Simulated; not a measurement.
The numbers below are computed, except where a source is named.
Species: Po+. Configuration: [Hg] 6p2 7f1 (not the ground configuration). Level of theory: scalar-relativistic Kohn-Sham, PBE, spin-unpolarised, spherical densities, point nucleus (a radial shooting solver on a logarithmic mesh with Libxc functionals).

Radial electron density D(r) = 4 pi r^2 rho(r):

```
   r/bohr * D(r) (the largest magnitude, 153, reaches the edge; | marks zero)
 0.004444 |                            *
  0.00642 |                                     *
 0.009276 |                                         *
   0.0134 |                                        *
  0.01921 |                                    *
  0.02776 |                                         *
   0.0401 |                                                      *
  0.05748 |                                                      *
  0.08305 |                                            *
     0.12 |                                                    *
   0.1734 |                                            *
   0.2485 |                              *
   0.3591 |                                    *
   0.5188 |                  *
   0.7436 |          *
    1.074 |      *
    1.552 |  *
    2.243 |*
    3.215 *
    4.645 *
    6.711 *
    9.619 *
     13.9 *
    20.08 *
    29.01 *
```

D(r) has 6 maxima, at r = 0.0101, 0.0478, 0.133, 0.340, 9.93, 21.9 bohr, and minima at 0.0198, 0.0851, 0.241, 6.45 bohr, inside which lie 1.86, 10.92, 30.03, 82.07 electrons.

The calculation behind this took 0.24 s of wall time on one thread (processor not recorded).
